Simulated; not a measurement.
One start relaxed at several levels (unnamed code in def2-TZVP; the program runs unrestricted): Al(OH)2, multiplicity 2.

```xyz
5

Al     0.0346    -0.4768    -0.0523
O      1.2379     0.1357    -1.0368
H      1.8277     0.6075    -1.5748
O     -1.2065    -0.2209     1.0259
H     -1.8937    -0.0454     1.6381
```
Charge 0, spin multiplicity 2.

Bonds are judged by distance (1.2 times the sum of covalent radii, 1.32 for bridging hydrogen, 1.5 where pieces are held stiffly; atoms across a flat four-ring of two O, N, S or halogen bridges, and doubly bridged s-block atoms, are not joined).

The multiplicity alone is fixed; the levels may sit in different spatial states.

| level | first stationary point | lowering from it (kcal/mol) | final structure | point group | Al–O bonds (Å) | O–H bonds (Å) | lowest mode (cm⁻¹) | rough cost (core-s, shared machine) |
|---|---|---|---|---|---|---|---|---|
| PBE | minimum | 0.0 | same bonds, bent, 127° | C2v | 1.720 | 0.969 | 168 | 100 |
| r2SCAN | minimum | 0.0 | same bonds, bent, 119° | Cs | 1.698 to 1.706 | 0.959 to 0.961 | 214 | 200 |
| B3LYP (VWN5) | minimum | 0.0 | same bonds, bent, 126° | C2v | 1.704 | 0.960 | 188 | 100 |
| PBE0 | minimum | 0.0 | same bonds, bent, 125° | C2v | 1.699 | 0.957 | 197 | 100 |

No other multiplicity that converged ends lower. At the end point <S²> = 0.75.
